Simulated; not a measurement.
Kinetic energies: the exact non-interacting value of the Kohn-Sham orbitals and orbital-free approximations, in hartree. Species: C5+ 1s1; Mo39+ [He] 2s1; No34+ [Xe] 4f14; K4+ [Ne] 3s2 3p3. Method: non-relativistic Kohn-Sham, PBE, spin-polarised, spherical densities, point nucleus; computed with a radial shooting solver on a logarithmic mesh with Libxc functionals. Every spin shell is full or empty, so the densities are truly spherical. Functionals are evaluated on that one density, not self-consistently.

[
 {"functional": "exact", "C5+": "17.9613", "Mo39+": "1941.48", "No34+": "32267.5", "K4+": "593.953"},
 {"functional": "Thomas-Fermi", "C5+": "16.462", "Mo39+": "1748.1", "No34+": "30873", "K4+": "552.13"},
 {"functional": "von Weizsacker", "C5+": "17.961", "Mo39+": "1794.0", "No34+": "10733", "K4+": "346.31"},
 {"functional": "TF + vW", "C5+": "34.424", "Mo39+": "3542.0", "No34+": "41606", "K4+": "898.44"},
 {"functional": "TF + vW/9", "C5+": "18.458", "Mo39+": "1947.4", "No34+": "32066", "K4+": "590.61"},
 {"functional": "TF + vW/5", "C5+": "20.055", "Mo39+": "2106.9", "No34+": "33020", "K4+": "621.39"},
 {"functional": "APBEK", "C5+": "18.340", "Mo39+": "1942.7", "No34+": "32290", "K4+": "595.51"},
 {"functional": "revAPBEK", "C5+": "18.500", "Mo39+": "1958.3", "No34+": "32330", "K4+": "597.49"},
 {"functional": "Perdew 92", "C5+": "18.462", "Mo39+": "1947.8", "No34+": "32068", "K4+": "590.68"},
 {"functional": "Thakkar", "C5+": "18.403", "Mo39+": "1947.0", "No34+": "32007", "K4+": "593.24"},
 {"functional": "Pearson", "C5+": "17.545", "Mo39+": "1861.6", "No34+": "32021", "K4+": "585.35"},
 {"functional": "LKT", "C5+": "29.207", "Mo39+": "2997.1", "No34+": "37071", "K4+": "766.75"},
 {"functional": "PG1", "C5+": "27.891", "Mo39+": "2858.1", "No34+": "36010", "K4+": "733.42"},
 {"functional": "Ernzerhof", "C5+": "19.162", "Mo39+": "2002.1", "No34+": "32129", "K4+": "594.09"}
]

Run times: 4 timed runs behind this took 0.05 to 0.22 s of wall time each, on one thread of Arm Neoverse V2. The hosts were shared with other jobs, which can slow a run.
